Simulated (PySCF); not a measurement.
C₃H₆BBr, singlet, geometry from GFN2-xTB; BHANDHLYP/6-31G (PySCF).

Starting point, a job that works:

PySCF was given this input:
```python
from pyscf import gto, scf, dft

mol = gto.M(
    atom='''
B     0.238619    0.400372   -0.382624
Br   -0.377642   -0.528531    1.143773
C     0.729391    1.884952   -0.195984
H     1.281905    2.282787   -1.043433
H     1.351579    2.000331    0.692051
H    -0.130676    2.540418   -0.039343
C     0.190722   -0.352309   -1.735652
C     0.484373    0.176025   -2.923867
H    -0.120807   -1.393350   -1.726884
H     0.420016   -0.388678   -3.840617
H     0.795444    1.203209   -3.027702
''',
    basis='6-31g',
    charge=0,
    spin=0,
    verbose=4,
)

mf = dft.RKS(mol)
mf.xc = 'bhandhlyp'
mf.kernel()
```

It converges to -2716.45273 Eh.

Edit:
```diff
 mf = dft.RKS(mol)
-mf.xc = 'bhandhlyp'
+mf = mf.define_xc_('0.5*HF + 0.5*B88, LYP', xctype='GGA')
 mf.kernel()
```

Q: Predict the outcome of the edited job.

A: The hybrid was given through define_xc_ with an HF term. The run ends without an error, but the exact-exchange term is dropped: -2661.18030 Eh against -2716.45273 Eh for the correct input.

Edit:
```diff
 mf = dft.RKS(mol)
-mf.xc = 'bhandhlyp'
+mf.xc = '0.5*HF + 0.5*B88 + LYP'
 mf.kernel()
```

Q: What does the program do after this edit?

A: The text has no comma between exchange and correlation. The program stops before any SCF cycle: `KeyError: "LibXCFunctional: name 'LYP' not found."`.

Edit:
```diff
 mf = dft.RKS(mol)
-mf.xc = 'bhandhlyp'
+mf.xc = '50*HF + 0.5*B88, LYP'
 mf.kernel()
```

Q: Predict the outcome of the edited job.

A: Exact exchange was typed in per cent. The run doesn't converge: `SCF not converged.`.
